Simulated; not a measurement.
Total energies of CrCl hexadecafluorophthalocyanine (CrC₃₂N₈ClF₁₆) from the program at PBE0-D4/def2-SVP, gas phase (1 Eh = 27.2114 eV = 2625.5 kJ/mol). The reference geometry is relaxed at PBE-D4/def2-SVP.

```tsv
state	geometry	energy (Eh)
charge 0 quartet	reference	-4753.37623
charge 1 quintet	reference	-4753.11137
free F atom (doublet)	–	-99.54906
free C atom (triplet)	–	-37.76066
free N atom (quartet)	–	-54.47898
free Cr atom (septet)	–	-1044.07970
free Cl atom (doublet)	–	-459.83853
```

Single mean-field runs in def2-SVP are fitted with def2-universal-jkfit.

Other spin states of the ions weren't run at this level and may lie lower.

Problem. Work out the vertical ionisation energy to the quintet.

Solution. E(charge 1 quintet) − E(charge 0 quartet) = -4753.11137 − (-4753.37623) = 0.26486 Eh = 7.21 eV. For comparison, −ε of the highest occupied level of the spin that leaves is 6.23 eV at this level, 0.98 eV less.

Problem. What is the binding energy per atom against free atoms?

Solution. Atoms: 16 × (-99.54906) + 32 × (-37.76066) + 8 × (-54.47898) + 1 × (-1044.07970) + 1 × (-459.83853) = -4740.87615 Eh. Binding: -4740.87615 − (-4753.37623) = 12.50008 Eh = 340.14 eV, or 5.86 eV for each of 58 atoms (no zero-point energy, no counterpoise term).

 The doublet lies 1.04 eV above the quartet at this level but is left out (at the level of its geometry, ⟨S²⟩ 1.76, where a pure state has 0.75).

Time and hardware: of two timed runs behind this (PBE0-D4/def2-SVP single point; inputs of 58 atoms), the shorter took 14 s of wall time and the longer 31 s, on one NVIDIA H100 GPU, with 4 threads of AMD EPYC 7R13. Launch command: `dft run in.yaml --threads 4 --pin off --events-out ev --progress --plain --max-ram 41984MiB --backend cuda --devices 0, --max-vram 37GiB`. The hosts and some GPUs were shared with other jobs. The program was a development build.
